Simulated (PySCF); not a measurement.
BrSi (SMILES [Si]Br), doublet, geometry from GFN2-xTB.

Here is a job for PySCF.
```python
from pyscf import gto, scf, dft

mol = gto.Mole()
mol.atom = '''
    Si   -0.00000000   -0.00000000   -1.67392232
    Br    0.00000000    0.00000000    0.66956893
'''
mol.basis = 'aug-cc-pvdz'
mol.spin = 1
mol.verbose = 3
mol.build()

mf = dft.UKS(mol)
mf.xc = 'b3lyp'
mf.kernel()
```

### Question
What is the computed total energy (PySCF with B3LYP/aug-cc-pVDZ)?

### Answer
-2863.6416 Eh

### Question
Predict the number of basis functions from B3LYP/aug-cc-pVDZ.

### Answer
63

### Question
Estimate the dipole moment that B3LYP/aug-cc-pVDZ returns for this input.

### Answer
1.47 D

### Question
Estimate the nuclear repulsion energy that B3LYP/aug-cc-pVDZ returns for this input.

### Answer
110.6455 Eh

These values belong to the state on which the SCF converged, which isn't shown to be the lowest.
